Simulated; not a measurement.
The numbers below are computed, except where a source is named.
The mendelevium ion Md3+, configuration [Rn] 5f9.5 6d2.5 (fractional occupations, a model configuration). Level of theory: scalar-relativistic Kohn-Sham, LDA (Slater exchange, Perdew-Wang correlation), spin-unpolarised, spherical densities, point nucleus (a radial shooting solver on a logarithmic mesh with Libxc functionals).

Unscreened Slater integrals over Kohn-Sham orbitals (cm^-1).

integral,value
"F0(6d,6d)",94458
"F2(6d,6d)",50908
"F4(6d,6d)",34212
"F0(6d,5f)",116520
"F2(6d,5f)",36873
"F4(6d,5f)",19030
"G1(6d,5f)",16500
"G3(6d,5f)",13534
"G5(6d,5f)",10548
"F0(6d,6p)",108410
"F2(6d,6p)",52870
"G1(6d,6p)",58472
"G3(6d,6p)",36864
"F0(6d,6s)",113570
"G2(6d,6s)",28143
"F0(5f,5f)",205190
"F2(5f,5f)",103240
"F4(5f,5f)",68012
"F6(5f,5f)",50179
"F0(5f,6p)",155220
"F2(5f,6p)",66235
"G2(5f,6p)",38594
"G4(5f,6p)",29385
"F0(5f,6s)",180320
"G3(5f,6s)",53023
"F0(6p,6p)",134840
"F2(6p,6p)",73937
"F0(6p,6s)",147500
"G1(6p,6s)",89944
"F0(6s,6s)",166650

Derived for the open shells (J is the average intra-shell exchange parameter used in DFT+U). 5f: F4/F2 = 0.659, F6/F2 = 0.486, J = (286 F2 + 195 F4 + 250 F6)/6435 = 8599 cm^-1. 6d: Racah B = F2/49 - 5 F4/441 = 651.0 cm^-1, C = 35 F4/441 = 2715 cm^-1, C/B = 4.17, F4/F2 = 0.672, J = (F2 + F4)/14 = 6080 cm^-1.

The run behind this needed 0.26 s (wall time) on one thread of Arm Neoverse N1. The host was shared with other jobs, which can slow a run.
